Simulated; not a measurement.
fac-Sm(maa)3 (C15H21O9Sm). Total charge 0; sextet. Geometry r2SCAN-D4/def2-SVP; atoms count from 1.

```csv
atom,x (Å),y (Å),z (Å)
C1,0.127,0.709,-3.494
C2,-0.387,1.475,-4.684
C3,1.018,-0.351,-3.690
C4,1.554,-1.117,-2.624
C5,2.983,-2.870,-1.969
C6,-3.018,1.407,1.032
C7,-3.783,2.567,1.612
C8,-3.635,0.158,0.920
C9,-2.978,-0.975,0.377
C10,-3.120,-3.248,-0.220
C11,2.484,2.035,1.426
C12,3.475,3.165,1.317
C13,2.507,1.203,2.549
C14,1.608,0.119,2.724
C15,0.893,-1.652,4.101
O16,-0.306,1.098,-2.352
O17,2.409,-2.080,-3.007
O18,1.308,-0.980,-1.398
O19,-1.815,1.655,0.670
O20,-3.735,-2.085,0.325
O21,-1.795,-1.031,-0.047
O22,1.664,1.914,0.450
O23,1.777,-0.557,3.874
O24,0.705,-0.254,1.933
Sm25,-0.029,0.508,-0.164
H26,-1.488,1.413,-4.702
H27,-0.134,2.541,-4.562
H28,0.017,1.109,-5.637
H29,1.340,-0.611,-4.698
H30,3.644,-3.587,-2.470
H31,2.204,-3.402,-1.402
H32,3.558,-2.245,-1.269
H33,-3.242,2.950,2.493
H34,-3.806,3.387,0.876
H35,-4.810,2.302,1.899
H36,-4.668,0.027,1.244
H37,-3.881,-4.037,-0.175
H38,-2.235,-3.539,0.366
H39,-2.809,-3.078,-1.262
H40,4.063,3.039,0.394
H41,2.926,4.115,1.213
H42,4.153,3.226,2.178
H43,3.234,1.377,3.342
H44,1.176,-2.066,5.076
H45,1.003,-2.416,3.317
H46,-0.155,-1.316,4.118
```

In the def2 sets Sm takes a core potential; there is no spin–orbit coupling. Single mean-field runs in def2-TZVP are fitted with def2-universal-jkfit. With an open 4f shell the SCF may have ended on a state above the lowest.

(1) Estimate the Mulliken populations of the heavy atoms from the PBE0/def2-TZVP orbitals of the program.

(2) Where does the spin sit?

(3) And the Mayer bond orders between heavy atoms (over 0.3)?

Answers

(1) 
```json
{"atom": "C1", "charge (e)": "0.42", "spin (α − β)": "0.00", "d electrons": "–"}
{"atom": "C2", "charge (e)": "-0.39", "spin (α − β)": "0.00", "d electrons": "–"}
{"atom": "C3", "charge (e)": "-0.46", "spin (α − β)": "0.00", "d electrons": "–"}
{"atom": "C4", "charge (e)": "0.48", "spin (α − β)": "0.00", "d electrons": "–"}
{"atom": "C5", "charge (e)": "-0.24", "spin (α − β)": "0.00", "d electrons": "–"}
{"atom": "C6", "charge (e)": "0.42", "spin (α − β)": "0.00", "d electrons": "–"}
{"atom": "C7", "charge (e)": "-0.39", "spin (α − β)": "0.00", "d electrons": "–"}
{"atom": "C8", "charge (e)": "-0.46", "spin (α − β)": "0.00", "d electrons": "–"}
{"atom": "C9", "charge (e)": "0.48", "spin (α − β)": "0.00", "d electrons": "–"}
{"atom": "C10", "charge (e)": "-0.24", "spin (α − β)": "0.00", "d electrons": "–"}
{"atom": "C11", "charge (e)": "0.42", "spin (α − β)": "0.00", "d electrons": "–"}
{"atom": "C12", "charge (e)": "-0.39", "spin (α − β)": "0.00", "d electrons": "–"}
{"atom": "C13", "charge (e)": "-0.46", "spin (α − β)": "0.00", "d electrons": "–"}
{"atom": "C14", "charge (e)": "0.48", "spin (α − β)": "0.00", "d electrons": "–"}
{"atom": "C15", "charge (e)": "-0.23", "spin (α − β)": "0.00", "d electrons": "–"}
{"atom": "O16", "charge (e)": "-0.54", "spin (α − β)": "-0.01", "d electrons": "–"}
{"atom": "O17", "charge (e)": "-0.22", "spin (α − β)": "0.00", "d electrons": "–"}
{"atom": "O18", "charge (e)": "-0.53", "spin (α − β)": "-0.01", "d electrons": "–"}
{"atom": "O19", "charge (e)": "-0.54", "spin (α − β)": "-0.02", "d electrons": "–"}
{"atom": "O20", "charge (e)": "-0.22", "spin (α − β)": "0.00", "d electrons": "–"}
{"atom": "O21", "charge (e)": "-0.52", "spin (α − β)": "-0.01", "d electrons": "–"}
{"atom": "O22", "charge (e)": "-0.54", "spin (α − β)": "-0.01", "d electrons": "–"}
{"atom": "O23", "charge (e)": "-0.22", "spin (α − β)": "0.00", "d electrons": "–"}
{"atom": "O24", "charge (e)": "-0.52", "spin (α − β)": "-0.01", "d electrons": "–"}
{"atom": "Sm25", "charge (e)": "1.56", "spin (α − β)": "5.07", "d electrons": "10.79"}
```
Mulliken values depend strongly on the basis.

(2) Summed by element: C 0.00, O -0.07, Sm 5.07, H 0.00, of 5 unpaired in all. Largest on single atoms: Sm25 5.07, O19 -0.02, O16 -0.01.

(3) O16–Sm25 0.41 (2.28 Å); O18–Sm25 0.31 (2.35 Å); O19–Sm25 0.42 (2.28 Å); O21–Sm25 0.31 (2.35 Å); O22–Sm25 0.42 (2.28 Å); O24–Sm25 0.31 (2.35 Å); C1–C2 0.98 (1.51 Å); C1–C3 1.42 (1.40 Å); C1–O16 1.37 (1.28 Å); C3–C4 1.30 (1.42 Å); C4–O17 1.22 (1.34 Å); C4–O18 1.47 (1.26 Å); C5–O17 0.92 (1.42 Å); C6–C7 0.98 (1.51 Å); C6–C8 1.42 (1.40 Å); C6–O19 1.36 (1.28 Å); C8–C9 1.30 (1.42 Å); C9–O20 1.22 (1.34 Å); C9–O21 1.47 (1.26 Å); C10–O20 0.92 (1.42 Å); C11–C12 0.98 (1.51 Å); C11–C13 1.42 (1.40 Å); C11–O22 1.36 (1.28 Å); C13–C14 1.30 (1.42 Å); C14–O23 1.22 (1.34 Å); C14–O24 1.48 (1.26 Å); C15–O23 0.92 (1.42 Å).
